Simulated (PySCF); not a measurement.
## Pa⁸⁹⁺: ionisation energy

Pa⁸⁹⁺ 1s2 → Pa⁹⁰⁺ 1s1 [1s1/2^1, M_J = 1/2], as a difference of total energies. Computed with PySCF 2.14 in an even-tempered Gaussian basis (14 s from 370 bohr⁻², ratio 2.4; 12 p from 480 bohr⁻², ratio 2.4; 3 d from 1500 bohr⁻², ratio 2.6; 3 f from 2200 bohr⁻², ratio 2.6), with the two-component X2C-1e Hamiltonian. Correlated levels: nothing frozen; the 26 highest virtual spinors dropped. "Screened" scales the spin-orbit matrix elements by Boettger's factors to mimic the two-electron term; Breit and QED terms are absent.

| method | ionisation energy (eV) |
| --- | --- |
| GHF (screened spin-orbit) | 126694.5 |
| GMP2 (screened spin-orbit) | 126697.1 |
| GHF (bare spin-orbit) | 126694.5 |
| GMP2 (bare spin-orbit) | 126697.1 |

**Question.** How much does correlation contribute at GMP2 (bare spin-orbit)?

**Answer.** 126697.1 − (126694.5) = 2.6 eV, measured against GHF (bare spin-orbit).

For this ion Breit and QED terms and the two-electron picture change, all absent here, outweigh the correlation shift from GHF to GMP2.

For comparison: 126304.8 ± 0.7 eV (theoretical estimate listed by NIST; NIST Atomic Spectra Database, ionization energies).
